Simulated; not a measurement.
The numbers below are computed, except where a source is named.
Q: These are the eigenvalues of the occupied orbitals of an atom or ion with whole-number occupations (eV). Code: a radial shooting solver on a logarithmic mesh with Libxc functionals. Model: Dirac Kohn-Sham, PBE, spin-unpolarised, spherical densities, point nucleus.

1s1/2: -109825.5
2s1/2: -20348.66
2p1/2: -19602.94
2p3/2: -16167.98
3s1/2: -5104.459
3p1/2: -4766.868
3p3/2: -3980.077
3d3/2: -3443.245
3d5/2: -3281.894
4s1/2: -1289.070
4p1/2: -1138.230
4p3/2: -935.4802
4d3/2: -694.5637
4d5/2: -657.0875
4f5/2: -341.0981
4f7/2: -331.5461
5s1/2: -289.9662
5p1/2: -232.6703
5p3/2: -186.3356
5d3/2: -102.8525
5d5/2: -96.0764
6s1/2: -55.4917
6p1/2: -39.3492
6p3/2: -31.8520
6d3/2: -13.9747
5f5/2: -13.7179

Which element is it, and in what charge state? The configuration may be excited. Open shells, if any, fill j = l - 1/2 first.

A: Z = 90, thorium, charge +2: Th2+ in [Rn] 5f1 6d1. The list shows which subshells hold electrons but not how many an open one holds; the 1s level, -4036 hartree, gives Z - s = 89.8 by -(Z - s)^2/2, which with screening and relativity narrows Z to a few neighbours, and the depths of the outer levels then fix element, charge and occupations together.

Timing: the calculation behind this took 0.24 s of wall time on one thread (processor not recorded).
